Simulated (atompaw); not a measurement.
Logarithmic derivatives: C (Z = 6), PAW (atompaw)

| Property | Result |
| --- | --- |
| Element | carbon (C) |
| Generator | atompaw 4.2.0.5 |
| Type | PAW |
| Functional | PBE |
| Relativity | non-relativistic |
| Frozen core | [He] |
| Valence charge | 4 |
| Reference configuration | 2s2 2p2 |
| Partial waves | 2s (bound): rc 1.20 bohr; 2s channel at 1.35 Ry: rc 1.20 bohr; 2p (bound): rc 2.15 bohr; 2p channel at -0.05 Ry: rc 2.15 bohr; 3d channel at 0.15 Ry: rc 2.15 bohr; 3d channel at 1.25 Ry: rc 2.00 bohr |
| Local potential | ultrasoft scheme with l = 3 at 0.5 Ry, radius 1.60 bohr |
| Core correction | smooth core density matched at 1.50 bohr |
| Augmentation charge | besselshape compensation charge, radius 1.60 bohr; PAW radius 2.15 bohr; waves and projectors: custom polynom vanderbiltortho |

The phase is arctan(r·u′/u) with u = r·R(r), unwrapped; energies in Ry, scanned from -3 to 5 Ry. A pole is an energy at which the radial function vanishes at the test radius. The pseudo phase is shifted by a multiple of π to meet the all-electron one at the reference energy, and phase errors are pseudo minus all-electron; the curves can meet again beyond the range given. Levels narrower than the energy grid can be missing from the lists of poles.

```json
{"channel": "s", "radius (bohr)": "2.15", "reference energy (Ry)": "-1.01", "poles, all-electron": "-0.19", "poles, pseudo": "-0.19", "unbroken range about the reference energy with phases within 0.05 rad": "the whole range", "phase error 1 Ry above the reference energy (rad)": "-0.000"}
{"channel": "p", "radius (bohr)": "2.15", "reference energy (Ry)": "-0.39", "poles, all-electron": "0.41", "poles, pseudo": "0.41", "unbroken range about the reference energy with phases within 0.05 rad": "below 2.9", "phase error 1 Ry above the reference energy (rad)": "+0.000"}
{"channel": "d", "radius (bohr)": "2.15", "reference energy (Ry)": "0.15", "poles, all-electron": "4.59", "poles, pseudo": "4.57", "unbroken range about the reference energy with phases within 0.05 rad": "the whole range", "phase error 1 Ry above the reference energy (rad)": "+0.000"}
```

Phases in the d channel:

```json
{"E (Ry)": "-3.00", "all-electron": "1.332", "pseudo": "1.332"}
{"E (Ry)": "-2.76", "all-electron": "1.324", "pseudo": "1.324"}
{"E (Ry)": "-2.52", "all-electron": "1.316", "pseudo": "1.316"}
{"E (Ry)": "-2.28", "all-electron": "1.306", "pseudo": "1.306"}
{"E (Ry)": "-2.04", "all-electron": "1.296", "pseudo": "1.296"}
{"E (Ry)": "-1.80", "all-electron": "1.285", "pseudo": "1.285"}
{"E (Ry)": "-1.56", "all-electron": "1.272", "pseudo": "1.272"}
{"E (Ry)": "-1.32", "all-electron": "1.257", "pseudo": "1.257"}
{"E (Ry)": "-1.08", "all-electron": "1.240", "pseudo": "1.240"}
{"E (Ry)": "-0.84", "all-electron": "1.220", "pseudo": "1.220"}
{"E (Ry)": "-0.60", "all-electron": "1.197", "pseudo": "1.197"}
{"E (Ry)": "-0.36", "all-electron": "1.169", "pseudo": "1.169"}
{"E (Ry)": "-0.12", "all-electron": "1.135", "pseudo": "1.135"}
{"E (Ry)": "0.12", "all-electron": "1.092", "pseudo": "1.092"}
{"E (Ry)": "0.36", "all-electron": "1.038", "pseudo": "1.038"}
{"E (Ry)": "0.60", "all-electron": "0.966", "pseudo": "0.966"}
{"E (Ry)": "0.84", "all-electron": "0.866", "pseudo": "0.866"}
{"E (Ry)": "1.08", "all-electron": "0.724", "pseudo": "0.724"}
{"E (Ry)": "1.32", "all-electron": "0.513", "pseudo": "0.513"}
{"E (Ry)": "1.56", "all-electron": "0.206", "pseudo": "0.206"}
{"E (Ry)": "1.80", "all-electron": "-0.186", "pseudo": "-0.187"}
{"E (Ry)": "2.04", "all-electron": "-0.570", "pseudo": "-0.570"}
{"E (Ry)": "2.28", "all-electron": "-0.860", "pseudo": "-0.861"}
{"E (Ry)": "2.52", "all-electron": "-1.059", "pseudo": "-1.059"}
{"E (Ry)": "2.76", "all-electron": "-1.194", "pseudo": "-1.194"}
{"E (Ry)": "3.00", "all-electron": "-1.289", "pseudo": "-1.290"}
{"E (Ry)": "3.24", "all-electron": "-1.360", "pseudo": "-1.361"}
{"E (Ry)": "3.48", "all-electron": "-1.415", "pseudo": "-1.416"}
{"E (Ry)": "3.72", "all-electron": "-1.459", "pseudo": "-1.460"}
{"E (Ry)": "3.96", "all-electron": "-1.496", "pseudo": "-1.497"}
{"E (Ry)": "4.20", "all-electron": "-1.527", "pseudo": "-1.528"}
{"E (Ry)": "4.44", "all-electron": "-1.555", "pseudo": "-1.556"}
{"E (Ry)": "4.68", "all-electron": "-1.580", "pseudo": "-1.582"}
{"E (Ry)": "4.92", "all-electron": "-1.603", "pseudo": "-1.606"}
```

Run time: the atompaw run behind this took 0.64 s of wall time on one thread (processor not recorded).
